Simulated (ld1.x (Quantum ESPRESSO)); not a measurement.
**Logarithmic derivatives: Bk, PAW**

| Item | Value |
| --- | --- |
| Element | berkelium (Bk) |
| Generator | ld1.x (Quantum ESPRESSO) 7.5 |
| Type | PAW |
| Functional | PW91 |
| Relativity | scalar-relativistic |
| Frozen core | [Xe] 4f14 5d10 |
| Valence charge | 19 |
| Reference configuration | 5f9 6s2 6p6 6d0 7s2 7p0 |
| Partial waves | 6s (bound): rcut 1.85, rcutus 2.35 bohr; 7s (bound): rcut 1.85, rcutus 2.35 bohr; 6p (bound): rcut 2.60, rcutus 3.50 bohr; 7p (bound, empty): rcut 2.60, rcutus 3.50 bohr; 6d (bound, empty): rcut 2.00, rcutus 2.50 bohr; 6d channel at 1.1 Ry: rcut 2.00, rcutus 2.50 bohr; 5f (bound): rcut 0.85, rcutus 1.00 bohr; 5f channel at 0.15 Ry: rcut 0.85, rcutus 1.00 bohr |
| Local potential | all-electron potential smoothed inside 2.10 bohr (lloc = -1) |
| Core correction | Bessel-smoothed model core, default radius (core density twice the valence density) |
| Augmentation charge | BESSEL, radius 0.90 bohr |

The phase is arctan(r·u′/u) with u = r·R(r), unwrapped; energies in Ry, scanned from -6 to 5 Ry. A pole is an energy at which the radial function vanishes at the test radius. The pseudo phase is shifted by a multiple of π to meet the all-electron one at the reference energy, and phase errors are pseudo minus all-electron; the curves can meet again beyond the range given. Levels narrower than the energy grid can be missing from the lists of poles.

```csv
channel,radius (bohr),reference energy (Ry),"poles, all-electron","poles, pseudo",unbroken range about the reference energy with phases within 0.05 rad,phase error 1 Ry above the reference energy (rad)
s,3.79,-0.29,0.63,0.63,the whole range,+0.000
p,3.79,-0.07,"-1.72, 1.76","-1.72, -1.05, 1.23",-0.7 to 0.2,-0.114
d,3.79,-0.07,"0.34, 3.57","0.34, 3.54",the whole range,+0.000
f,3.79,-0.27,"-0.25, 2.35","-0.25, 2.35",the whole range,-0.000
```

The ghost test of this file was not conclusive. Its overlap operator is not positive definite in a basis up to 400 Ry (lowest eigenvalue p -0.63), so the file is unfit for use: the generalised eigenproblem breaks down once the basis is large enough, and its test numbers describe a broken file.

Phases in the s channel:

```csv
E (Ry),all-electron,pseudo
-6.00,1.458,1.458
-5.48,1.452,1.452
-4.96,1.445,1.445
-4.44,1.436,1.436
-3.92,1.432,1.432
-3.40,1.415,1.415
-2.88,1.398,1.398
-2.36,1.373,1.373
-1.84,1.335,1.335
-1.32,1.263,1.263
-0.80,1.052,1.052
-0.28,-0.523,-0.523
0.24,-1.436,-1.436
0.76,-1.600,-1.600
1.28,-1.701,-1.701
1.80,-1.837,-1.836
2.32,-2.292,-2.281
2.84,-4.076,-4.060
3.36,-4.494,-4.490
3.88,-4.608,-4.606
4.40,-4.666,-4.663
4.92,-4.705,-4.702
```

The calculation behind this took 2.8 s of wall time on one thread (processor not recorded).
